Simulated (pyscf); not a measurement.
Thermochemistry of product channels of Cl–Ga [singlet] + HO–SiH₃ on the singlet surface, in kcal/mol, from CCSD(T)/def2-TZVPP + ΔMP2(QZVPP) energies (ideal gas, 1 atm, RRHO with modes under 100 cm⁻¹ raised to 100, one conformer, R ln 2 for chiral ones without a mode under 150 cm⁻¹). Single points on ωB97X-D3(BJ)/def2-SVP structures (PySCF, gas phase). Correlated levels are frozen-core, on RHF or UHF. ΔMP2 is the change of the MP2 total energy from the triple- to the quadruple-zeta basis.

```
products           ΔE  ΔH(298 K)  ΔG(298 K)  ΔG(600 K)
--------------  -----  ---------  ---------  ---------
HO–Ga(SiH₃)–Cl    ___       -0.2       +9.4        ___
H₃Si–O–GaH–Cl   -17.4      -18.6       -8.5       +1.4
```

Complete the blanks.


- HO–Ga(SiH₃)–Cl, ΔE: -0.5
- HO–Ga(SiH₃)–Cl, ΔG(600 K): +18.8

The channel to H₃Si–O–GaH–Cl turns unfavourable between 298 and 1200 K (ΔG from -8.5 kcal/mol to +20.0 kcal/mol).

Both product structures keep one small imaginary mode (29i cm⁻¹ for H₃Si–O–GaH–Cl, 26i cm⁻¹ for HO–Ga(SiH₃)–Cl), so they are not strict minima and their free energies are rougher. These are energies of the channels, which say nothing of barriers. The CCSD(T) − MP2 part came from the unnamed code, without density fitting, on the same reference. The frozen core leaves the outer d or s,p core shells of the metals and heavy elements correlated in the MP2 and CC values, and def2-TZVPP describes them poorly, which can shift differences by a few kcal/mol. Elements up to Kr have no core potential and no relativistic terms here.
